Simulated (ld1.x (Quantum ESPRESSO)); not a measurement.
# How hard is this Ge PAW potential?

Ge (Z = 32), PAW, made with ld1.x (Quantum ESPRESSO) 7.5 (PBE, scalar-relativistic). Core [Ar], reference 3d10 4s2 4p2. Waves: 4s (bound): rcut 1.55, rcutus 1.75 bohr; 4s channel at 1.35 Ry: rcut 1.55, rcutus 1.75 bohr; 4p (bound): rcut 1.55, rcutus 1.85 bohr; 4p channel at 1.15 Ry: rcut 1.55, rcutus 1.85 bohr; 3d (bound): rcut 0.75, rcutus 1.00 bohr; 3d channel at -1.4 Ry: rcut 0.75, rcutus 1.00 bohr. Local part: all-electron potential smoothed inside 1.20 bohr (lloc = -2). Core correction: Bessel-smoothed model core inside 0.85 bohr. Augmentation charge: PSQ, radius 0.70 bohr.

The pseudo-atom Hamiltonian at the reference potential is diagonalised in spherical Bessel functions j_l(qr) that vanish at 20 bohr, with q² up to the cutoff. All-electron valence levels (Ry): 4s -0.8622, 4p -0.2863, 3d -2.1543.

**Question.** How do the lowest levels (Ry) of each channel move with the cutoff, and are there ghosts?

**Answer.**

```csv
cutoff (Ry),s #1,s #2,p #1,d #1,d #2,f #1,Σ f·Δε (mRy)
8,-0.8569,-0.0326,-0.2862,0.0520,0.1270,0.1080,22074.1
15,-0.8620,-0.0332,-0.2862,0.0504,0.1208,0.1080,22048.3
21,-0.8621,-0.0333,-0.2863,0.0469,0.1085,0.1080,22013.0
35,-0.8622,-0.0333,-0.2863,-0.2463,0.0583,0.1080,19080.6
50,-0.8622,-0.0333,-0.2863,-1.4052,0.0548,0.1080,7491.5
60,-0.8622,-0.0333,-0.2863,-1.8152,0.0544,0.1080,3391.9
90,-0.8622,-0.0333,-0.2863,-2.1424,0.0541,0.1080,119.3
120,-0.8622,-0.0333,-0.2863,-2.1525,0.0541,0.1080,18.4
180,-0.8622,-0.0333,-0.2863,-2.1542,0.0541,0.1080,2.0
230,-0.8622,-0.0333,-0.2863,-2.1542,0.0541,0.1080,1.3
350,-0.8622,-0.0333,-0.2863,-2.1543,0.0541,0.1080,0.1
400,-0.8622,-0.0333,-0.2863,-2.1543,0.0541,0.1080,0.0
```

Result: no extra level below or beside the all-electron valence levels (s, p, d, f tested); 10 mRy is reached at 160 Ry and 1 mRy at 260 Ry.

Cost: the calculation behind this needed 3.9 s (wall time) on one thread (processor not recorded).
